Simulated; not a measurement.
Correlation energies from several functionals, in hartree. Species: Li [He] 2s1; Hg2+ [Xe] 4f14 5d10; Eu [Xe] 4f7 6s2. All-electron calculation, non-relativistic Kohn-Sham, exchange-only LDA, spin-polarised, spherical densities, point nucleus. Program: a radial shooting solver on a logarithmic mesh with Libxc functionals. Every spin shell is full or empty, so the densities are truly spherical. Functionals are evaluated on that one density, not self-consistently.

| functional | Li | Hg2+ | Eu |
|---|---|---|---|
| PW92 | -0.14961 | -8.2402 | -6.1702 |
| VWN5 | -0.15028 | -8.2739 | -6.1964 |
| PZ | -0.14898 | -8.2466 | -6.1635 |
| Wigner | -0.10394 | -4.2431 | -3.2892 |
| Chachiyo | -0.14646 | -8.1508 | -6.0868 |
| PBEsol | -0.063937 | -5.4280 | -3.9669 |
| AM05 | -0.13059 | -7.7684 | -5.7765 |
| OP (B88) | -0.061564 | -4.2125 | -3.1533 |
| TPSS | -0.048734 | -4.8511 | -3.5206 |

Cost: 3 timed runs behind this took 0.11 to 0.38 s of wall time each, on one thread (processor not recorded).
